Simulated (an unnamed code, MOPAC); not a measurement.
Dimer: PH3 (SMILES P) (first 4 atoms) with HI (SMILES I); geometry from B3LYP-D3(BJ)/def2-TZVP, rigid monomers moved along the line of their centres of mass till P1···H6 is 3.61 Å.
(charge 0, multiplicity 1):
```tsv
atom	x (Å)	y (Å)	z (Å)
P	-0.4959	-0.5533	0.4139
H	-1.8481	-0.6696	0.0101
H	-0.1615	0.3996	-0.5789
H	-0.0545	-1.6663	-0.3421
I	0.8077	0.1013	5.4504
H	0.4069	-0.1031	3.8831
```

Monomers are frozen at their geometry in the pair; levels with a basis set take the counterpoise correction.

Frozen-core correlation. Filled d and f shells under p-block atoms count as core. The state reached by PM6 isn't checked.

Codes used: the unnamed code with Gaussian orbitals; MOPAC for PM6 (differences of heats of formation). Each number belongs to the level named beside it. In def2 rows elements past Kr take small-core potentials, without spin–orbit coupling.

**Question.** Predict the interaction energy from HF/def2-QZVPPD.

**Answer.** -30 meV

**Question.** Estimate the interaction energy that PM6 returns for this input.

**Answer.** -62 meV

**Question.** Estimate the interaction energy that CCSD(T)/def2-TZVPPD returns for this input.

**Answer.** -47 meV
